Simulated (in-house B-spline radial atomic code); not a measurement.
**Ionising Cm⁶⁴⁺ with different functionals**

Computed with a B-spline radial code for spherical atoms: scalar-relativistic (spin-free X2C) Hamiltonian, Fermi nucleus of rms radius 5.81532 fm, spin-polarised at highest spin, spherical fractional occupations for the functionals. The ionisation energy is the difference of two self-consistent energies, [Ar] 3d10 4s2 4p2 → [Ar] 3d10 4s2 4p1, without Breit or QED terms; ε is the level of the shell that loses the electron (its least bound occupied spin orbital). There is no spin-orbit coupling in this Hamiltonian.

Hybrids are left out here: with spherical fractional occupations of an open shell their exact exchange keeps a self-interaction that integer-occupation calculations don't have.

| method | rung | ΔSCF (eV) | -ε(4p) (eV) |
| --- | --- | --- | --- |
| LDA VWN5 | LDA | 4528.2 | 4488.4 |
| LDA PW92 | LDA | 4528.2 | 4488.4 |
| revTPSS | meta-GGA | ? | ? |
| SCAN | meta-GGA | ? | ? |

Q: What does SCAN give?

A: ΔSCF 4528.7 eV, and -ε(4p) = 4490.4 eV.

Q: What does revTPSS give?

A: ΔSCF 4527.6 eV, and -ε(4p) = 4488.8 eV.

Q: Among the functionals, which spreads more, the ΔSCF values or the orbital energies?

A: The orbital energies: ΔSCF values span about 1.1 eV and the orbital energies 2.1 eV.

Q: How do they compare with the NIST value?

A: NIST lists 4791 eV ± 24 (tabulated theory, ground level to ground level). Errors run from -263.4 to -262.3 eV. The correlated functionals all miss on the same side by more than they spread, so the cause is common to them (spin-orbit coupling, Breit-QED terms, multiplet and fine-structure energies, or a listed next ion that isn't the cheapest removal here) and closeness doesn't rank the functionals.

Run times: 4 timed runs behind this took 0.18 to 0.33 s of wall time each, on one thread (processor not recorded).
